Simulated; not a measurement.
# Reading a saddle point

A first-order saddle point of CH5NOSi, closed shell, PBE0-D4/def2-TZVP, with one imaginary mode of 1911i cm⁻¹:

| atom | x (Å) | y (Å) | z (Å) |
| --- | --- | --- | --- |
| H1 | -1.1165 | -1.6099 | -0.9667 |
| O2 | -0.0742 | -1.7930 | -0.1765 |
| C3 | -0.2436 | -0.5198 | -0.2237 |
| Si4 | 0.8789 | 0.6819 | 0.7225 |
| N5 | -1.2667 | -0.2969 | -0.9965 |
| H6 | 0.4426 | 2.0720 | 0.4421 |
| H7 | 0.7536 | 0.3826 | 2.1677 |
| H8 | 2.2699 | 0.4722 | 0.2597 |
| H9 | -1.6439 | 0.6109 | -1.2286 |

Program: an electronic-structure code. Basis: def2-TZVPP and def2-QZVPP. Cores are frozen in the correlated methods. Extrapolation: Hartree–Fock as exp(−7.88 √X), correlation as X^−2.97.

Q: Which contacts change along the imaginary mode, and what lies on either side? (Judge from chemistry; the calculation decides.)

A: By the calculation: The step is CH₅NOSi ([NH][C]([OH])[SiH3]) → CH₅NOSi ([NH2][C]([O])[SiH3]). Shortening one way: H1–N5; lengthening the same way: H1–O2.
```tsv
pair	one side (Å)	saddle (Å)	other side (Å)
H1–N5	2.25	1.32	1.01
H1–O2	0.97	1.32	2.51
```

Q: Which side is lower, and how far does the saddle lie above each? (To be estimated.)

A: By the calculation: The side with H1–N5 short is lower by 0.393 eV; the saddle lies 1.873 eV above it and 1.480 eV above the other (CCSD(T) at an estimated basis limit (MP2 extrapolated from triple and quadruple zeta, plus CCSD(T) − MP2 in triple zeta); electronic energies).

The T1 diagnostic stays at or below 0.020.

Labels in which every atom is bracketed show which atoms are joined, not bond orders.

For scale, one of the runs: CCSD(T)/def2-TZVPP, 205 basis functions, launched by `dft run in.yaml --threads 4 --pin off --events-out ev --progress --plain --max-ram 9574MiB`. The run took 29 s on 4 CPU threads of an Intel Xeon Platinum 8175M (shared host), with 2.7 GiB of host memory at its peak.
